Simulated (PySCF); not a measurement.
H₄BN, charge -1, doublet, at a GFN2-xTB geometry (a state made from the parent by changing its charge; the spin is typed, not shown lowest) (in this run its highest filled SCF level lies above zero, so its values depend strongly on the basis, on diffuse functions most of all); BHANDHLYP/6-31+G*, TDA (PySCF).

A correct input:

The PySCF input:
```python
from pyscf import gto, scf, dft, tdscf

mol = gto.Mole()
mol.atom = '''
    B    -0.85739761    0.11505474   -0.15471945
    N     0.69802568   -0.11489539   -0.10069459
    H    -1.47120436   -0.93881153    0.11781918
    H    -1.24712929    1.06392413    0.59899417
    H     1.15178839    0.78705797    0.04828188
    H     0.96735360   -0.68317647    0.71336413
'''
mol.basis = '6-31+g*'
mol.charge = -1
mol.spin = 1
mol.verbose = 4
mol.build()

mf = dft.UKS(mol)
mf.xc = 'bhandhlyp'
mf.kernel()
td = mf.TDA()
td.nstates = 5
td.kernel()
td.analyze()
```

It converges to -81.91120 Eh.

Edit:
```diff
 td.nstates = 5
+td.max_cycle = 1
 td.kernel()
```

### Question
Predict the outcome of the edited job.

### Answer
td.max_cycle is too small. The run doesn't converge: `TD-SCF states [0, 1, 2, 3, 4] not converged.`.

Edit:
```diff
 '''
-mol.basis = '6-31+g*'
+mol.basis = 'sto-3g'
 mol.charge = -1
```

### Question
Predict the outcome of the edited job.

### Answer
A minimal basis was used for excited states. The run ends without an error and gives excitation energies of 8.33, 9.39, 9.91, 10.98, 11.09 eV, where the correct input gives 1.20, 1.96, 2.08, 2.59, 4.34 eV.

Edit:
```diff
 mf.kernel()
-td = mf.TDA()
+td = mf.TDDFT_TDA()
 td.nstates = 5
```

### Question
Predict the outcome of the edited job.

### Answer
The class name is misspelt. The run stops with an error: `AttributeError: 'UKS' object has no attribute 'TDDFT_TDA'`.
